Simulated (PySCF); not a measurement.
## Telling isomers of C6H13NO2Si apart by NMR

PySCF calculation with shielding tensors at PBE0/pcSseg-1 (GIAO) and geometry: GFN2-xTB; no solvent, rapidly exchanging positions averaged, one computed conformer, no relativistic terms.

Chemical shifts δ = σref − σ; $^{1}$H (31.72 ppm), $^{13}$C (186.93 ppm) against TMS, all at this level. Where no couplings were computed, multiplicities follow the n + 1 count of equivalent neighbours, and m marks all less simple cases (inequivalent or close neighbours, rings, F or P nearby). Shifts are as computed. Against solution values, carbons near 30 ppm lie about +3 ppm off and those near 130 ppm about +5 ppm. Of 1211 compounds with measured shifts, 218 miss one by over three times the rms of a fit or turn the order of signals round; such compounds aren't used in these exercises. Groups on amide-type nitrogens are kept apart (slow C–N rotation). OH and NH positions are gas-phase values without hydrogen bonding to other molecules.

(1) Tabulate the signals of `C/C=C/[Si@@H](NC)OC(C)=O`, `C=CO[SiH2]CC(=O)N(C)C` and their relative energies.

(2) What is the quickest way to tell C/C=C/[Si@@H](NC)OC(C)=O from C=CO[SiH2]CC(=O)N(C)C?

Answers

(1) 
```tsv
SMILES	carbon types	δC	δH	E rel. (kcal/mol)
C/C=C/[Si@@H](NC)OC(C)=O	1×C 2×CH 3×CH3	175.3, 159.2, 133.6, 30.0, 27.0, 24.8	6.64 (m, 1H), 5.91 (m, 1H), 5.40 (d, 1H), 2.86 (s, 3H), 2.10 (s, 3H), 1.99 (d, 3H), -0.19 (br s, 1H)	0.0
C=CO[SiH2]CC(=O)N(C)C	1×C 1×CH 2×CH2 2×CH3	177.1, 157.1, 92.8, 38.7, 34.8, 24.0	6.63 (m, 1H), 5.15 (t, 2H), 4.35 (m, 1H), 4.27 (m, 1H), 3.12 (s, 3H), 3.03 (s, 3H), 2.12 (t, 2H)	28.7
```

Energies are electronic energies at PBE0/pcSseg-1 on these geometries, without zero-point or thermal terms, each for the one conformer computed, which needn't be the lowest.

(2) Both give the same number of carbon signals, but DEPT or the intensities differ. The first has an alkene CH at 133.6 ppm, the second a β carbon of an enol-ether or enamine type C=C (CH2) at 92.8 ppm. Their most deshielded carbons lie at 175.3 and 177.1 ppm.

Of two timed runs behind this (PBE0/pcSseg-1 NMR shielding; inputs of 23 atoms), the shorter took 57 s of wall time and the longer 2.1 min, on one thread of Arm Neoverse N1 or Arm Neoverse V2. The hosts were shared, so the times are rough.
